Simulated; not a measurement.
Results of a calculation; reference values are marked as such.
Problem. Rn I, configuration [Rn] (the NIST ground configuration). Level of theory: Dirac Kohn-Sham, PBE, spin-unpolarised, spherical densities, point nucleus (a radial shooting solver on a logarithmic mesh with Libxc functionals).

Spin-orbit splittings of the eigenvalues, e(l+1/2) - e(l-1/2), with zeta = 2 splitting/(2l+1) and mean radii in bohr:

| shell | occ. | splitting (eV) | zeta (eV) | <r> j=l-1/2 | <r> j=l+1/2 |
|---|---|---|---|---|---|
| 2p | 6 | 2752 | 1834 | 0.05102 | 0.06045 |
| 3p | 6 | 622.4 | 414.9 | 0.1532 | 0.1703 |
| 3d | 10 | 130.2 | 52.10 | 0.1475 | 0.1526 |
| 4p | 6 | 156.4 | 104.3 | 0.3563 | 0.3915 |
| 4d | 10 | 29.13 | 11.65 | 0.3924 | 0.4034 |
| 4f | 14 | ? | ? | 0.4044 | 0.4102 |
| 5p | 6 | 32.68 | 21.79 | 0.8116 | 0.8957 |
| 5d | 10 | 4.416 | 1.766 | 1.058 | 1.093 |
| 6p | 6 | 3.553 | 2.368 | 2.235 | 2.596 |

Estimate the 4f splitting.

Solution. 7.040 eV (zeta = 2.011 eV).

The calculation behind this took 0.26 s (wall time) on one thread (processor not recorded).
